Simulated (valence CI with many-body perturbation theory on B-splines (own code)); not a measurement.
## E1 line list for Rn4+

Calculated by relativistic CI+MBPT: four valence electrons over a frozen Dirac-Fock core [Xe] 4f14 5d10, a basis of 11 s, 11 p, 10 d, 8 f, 5 g, 2 h functions for each j, with the one-electron correlation potential Σ1, the two-electron term Σ2, the three-electron term Σ3, Breit, model QED; selected CI, second order for the rest, scaled by the run's own slope (own B-spline code, finite nucleus).

No measured spectrum was set against this ion. As an estimate, levels hold to about 250 cm⁻¹ or 0.2 % of their energy and the worst to 1 %, as in measured heavy ions of charge 2 to 7; those with d or f electrons hold less well. Among the levels kept, up to 280 cm⁻¹ of a level comes from second order outside the variational space, and about a tenth of that is noise between levels of different J, which matters for small intervals. The list stops below the first excitations out of the core.

Lines 301 to 350 of 374 in falling wavelength, among levels below 276310 cm⁻¹, chosen from the strongest by gf and those to the six lowest levels. Wavelengths and rates use the calculated energies, so an error of 400 cm⁻¹ moves a line at 903.1 Å by 0.36 % and its rate by three times that or more. Electric multipoles are in the length gauge, E1 and E2 with the static RPA response of the core. Weak lines are less certain than strong ones. Lines between different terms over intervals too small for the method are left out, as are lines whose strength nearly cancels. The highest levels of a list are the least certain.

Levels are named by their leading jj configuration (3d3/2^4 stands for four electrons in 3d with j = 3/2), which in mixed levels can hold well under half, so a name can repeat and another be missing. Letters in brackets count levels of one name in rising energy.

```csv
λ vac (Å),Upper,Lower,A (s⁻¹),S (a.u.)
903.1,(6s 6p1/2 6p3/2^2) J=1 [b],(6s^2 6p3/2^2) J=0,5.33e+07,5.81e-02
901.2,(6s 6p1/2^2 6p3/2) J=1,(6s^2 6p1/2 6p3/2) J=2,4.08e+08,4.42e-01
873.4,(6s 6p1/2 6p3/2^2) J=1 [a],(6s^2 6p3/2^2) J=2,2.88e+08,2.84e-01
859.0,(6s 6p1/2^2 6p3/2) J=1,(6s^2 6p1/2 6p3/2) J=1,1.60e+08,1.50e-01
857.8,(5f7/2 6s^2 6p3/2) J=2,(6s 6p1/2^2 6p3/2) J=2,5.01e+05,7.81e-04
853.9,(6s^2 6p3/2 7p1/2) J=1,(6s 6p1/2^2 6p3/2) J=1,6.54e+06,6.03e-03
849.5,(6s^2 6p3/2 7p1/2) J=2,(6s 6p1/2^2 6p3/2) J=1,1.09e+07,1.64e-02
846.5,(6s 6p1/2 6p3/2^2) J=2 [b],(6s^2 6p3/2^2) J=2,3.42e+08,5.13e-01
831.1,(6s 6p1/2^2 6d3/2) J=1,(6s 6p1/2^2 6p3/2) J=1,3.90e+08,3.32e-01
820.2,(6s 6p1/2^2 6d3/2) J=2,(6s 6p1/2^2 6p3/2) J=1,5.69e+06,7.75e-03
801.5,(6s 6p1/2 6p3/2^2) J=2 [a],(6s^2 6p1/2 6p3/2) J=2,5.59e+06,7.11e-03
801.2,(6s 6p1/2 6p3/2^2) J=1 [b],(6s^2 6p3/2^2) J=2,2.15e+08,1.64e-01
783.6,(6s^2 6p1/2 6d3/2) J=2,(6s^2 6p1/2 6p3/2) J=2,2.39e+08,2.84e-01
780.3,(6s^2 6p3/2 6d3/2) J=1,(6s^2 6p3/2^2) J=0,1.86e+07,1.31e-02
768.0,(6s 6p1/2 6p3/2^2) J=2 [a],(6s^2 6p1/2 6p3/2) J=1,3.40e+07,3.80e-02
751.6,(6s 6p1/2 6p3/2^2) J=3,(6s^2 6p1/2 6p3/2) J=2,6.38e+08,9.36e-01
751.5,(6s^2 6p1/2 6d3/2) J=2,(6s^2 6p1/2 6p3/2) J=1,1.14e+07,1.19e-02
745.0,(6s^2 6p3/2 6d5/2) J=2,(6s^2 6p3/2^2) J=2,7.60e+08,7.76e-01
744.8,(6s^2 6p3/2 7p1/2) J=1,(6s 6p1/2^2 6p3/2) J=2,3.36e+06,2.06e-03
741.5,(6s^2 6p3/2 7p1/2) J=2,(6s 6p1/2^2 6p3/2) J=2,8.07e+05,8.12e-04
740.3,(6s^2 6p3/2 7s) J=1 [a],(6s^2 6p3/2^2) J=0,3.54e+08,2.13e-01
727.4,(6s 6p1/2^2 6d3/2) J=1,(6s 6p1/2^2 6p3/2) J=2,1.37e+08,7.80e-02
719.1,(6s 6p1/2^2 6d3/2) J=2,(6s 6p1/2^2 6p3/2) J=2,6.98e+08,6.40e-01
709.0,(6s^2 6p3/2 6d3/2) J=3,(6s^2 6p3/2^2) J=2,7.15e+08,8.81e-01
704.5,(6s^2 6p3/2 6d3/2) J=2,(6s^2 6p3/2^2) J=2,2.55e+07,2.20e-02
702.9,(6s^2 6p3/2 6d3/2) J=1,(6s^2 6p3/2^2) J=2,3.50e+08,1.80e-01
699.1,(6s^2 6p1/2 6d3/2) J=1,(6s^2 6p1/2 6p3/2) J=2,3.82e+08,1.93e-01
689.0,(6s^2 6p1/2 6d5/2) J=2,(6s^2 6p1/2 6p3/2) J=2,1.17e+08,9.41e-02
688.7,(6s^2 6p1/2 6d5/2) J=3,(6s^2 6p1/2 6p3/2) J=2,5.01e+09,5.65e+00
679.8,(6s^2 6p3/2 7s) J=1 [b],(6s^2 6p3/2^2) J=0,6.44e+09,2.99e+00
675.1,(6s^2 6p1/2 7s) J=1,(6s^2 6p1/2 6p3/2) J=2,2.68e+09,1.22e+00
673.5,(6s^2 6p1/2 6d3/2) J=1,(6s^2 6p1/2 6p3/2) J=1,1.35e+08,6.10e-02
664.1,(6s^2 6p1/2 6d5/2) J=2,(6s^2 6p1/2 6p3/2) J=1,8.60e+09,6.22e+00
662.7,(6s 6p1/2^2 6p3/2) J=1,(6s^2 6p1/2^2) J=0,1.26e+09,5.45e-01
661.5,(6s^2 6p1/2 7s) J=0 [a],(6s^2 6p1/2 6p3/2) J=1,1.01e+09,1.45e-01
659.0,(6s^2 6p3/2 7s) J=2,(6s^2 6p3/2^2) J=2,1.11e+09,7.82e-01
651.5,(6s^2 6p3/2 6d5/2) J=3,(6s^2 6p3/2^2) J=2,1.75e+10,1.67e+01
651.1,(6s^2 6p1/2 7s) J=1,(6s^2 6p1/2 6p3/2) J=1,5.38e+08,2.20e-01
650.3,(6s 6p1/2 6p3/2^2) J=1 [a],(6s^2 6p1/2 6p3/2) J=2,1.91e+08,7.78e-02
640.8,(6s^2 6p1/2 7s) J=0 [b],(6s^2 6p1/2 6p3/2) J=1,7.80e+09,1.01e+00
635.3,(6s 6p1/2 6p3/2^2) J=2 [b],(6s^2 6p1/2 6p3/2) J=2,6.04e+09,3.82e+00
628.0,(6s 6p1/2 6p3/2^2) J=1 [a],(6s^2 6p1/2 6p3/2) J=1,4.70e+09,1.72e+00
623.1,(6s 6p3/2^3) J=1,(6s^2 6p3/2^2) J=0,1.21e+10,4.33e+00
620.3,(6s^2 6p3/2 7s) J=1 [b],(6s^2 6p3/2^2) J=2,1.24e+10,4.40e+00
619.9,(6s 6p3/2^3) J=2,(6s^2 6p3/2^2) J=2,1.86e+10,1.09e+01
614.0,(6s 6p1/2 6p3/2^2) J=2 [b],(6s^2 6p1/2 6p3/2) J=1,3.81e+09,2.18e+00
609.4,(6s 6p1/2 6p3/2^2) J=1 [b],(6s^2 6p1/2 6p3/2) J=2,1.22e+10,4.08e+00
589.8,(6s 6p1/2 6p3/2^2) J=1 [b],(6s^2 6p1/2 6p3/2) J=1,3.51e+09,1.07e+00
576.3,(6s^2 6p3/2 6d5/2) J=2,(6s^2 6p1/2 6p3/2) J=2,8.62e+06,4.07e-03
572.8,(6s 6p3/2^3) J=1,(6s^2 6p3/2^2) J=2,9.53e+09,2.65e+00
```

Run time: the calculation behind this took 3.7 min on one thread of Intel Xeon at 2.3 GHz. The host was shared with other jobs, which can slow a run.
